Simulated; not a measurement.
The numbers below are computed, except where a source is named.
Problem. The mean radii <r> (bohr) of the occupied orbitals of an atom or ion are listed with their occupations. Level of theory: Dirac Kohn-Sham, BLYP, spin-unpolarised, spherical densities, finite nucleus; Fermi nuclear charge, rms radius of each element as measured or else 0.836 A^(1/3) + 0.57 fm (a radial shooting solver on a logarithmic mesh with Libxc functionals).

| orbital | occ. | <r> |
|---|---|---|
| 1s1/2 | 2 | 0.01181 |
| 2s1/2 | 2 | 0.04866 |
| 2p1/2 | 2 | 0.03877 |
| 2p3/2 | 4 | 0.05030 |
| 3s1/2 | 2 | 0.1274 |
| 3p1/2 | 2 | 0.1188 |
| 3p3/2 | 4 | 0.1394 |
| 3d3/2 | 4 | 0.1195 |
| 3d5/2 | 6 | 0.1254 |
| 4s1/2 | 2 | 0.2746 |
| 4p1/2 | 2 | 0.2712 |
| 4p3/2 | 4 | 0.3103 |
| 4d3/2 | 4 | 0.3037 |
| 4d5/2 | 6 | 0.3148 |
| 4f5/2 | 6 | 0.2971 |
| 4f7/2 | 8 | 0.3024 |
| 5s1/2 | 2 | 0.5567 |
| 5p1/2 | 2 | 0.5724 |
| 5p3/2 | 4 | 0.6546 |
| 5d3/2 | 4 | 0.7141 |
| 5d5/2 | 6 | 0.7422 |
| 6s1/2 | 2 | 1.233 |
| 6p1/2 | 2 | 1.375 |
| 6p3/2 | 4 | 1.671 |
| 5f5/2 | 6 | 1.068 |
| 5f7/2 | 7 | 1.115 |
| 7s1/2 | 1 | 3.452 |

Name the element and its charge. Open shells, if any, fill j = l - 1/2 first.

Solution. Z = 101, mendelevium, charge +1: Md+ in [Rn] 5f13 7s1. The 1s radius gives Z: for a bare nucleus <r> = (2 gamma + 1)/(2Z) with gamma = sqrt(1 - (Z/c)^2), 0.01164 bohr for Z = 101, and screening makes it slightly larger (0.01181 here). The occupations add up to 100, and the charge is Z minus that.

The run behind this took 0.23 s of wall time on one thread (processor not recorded).
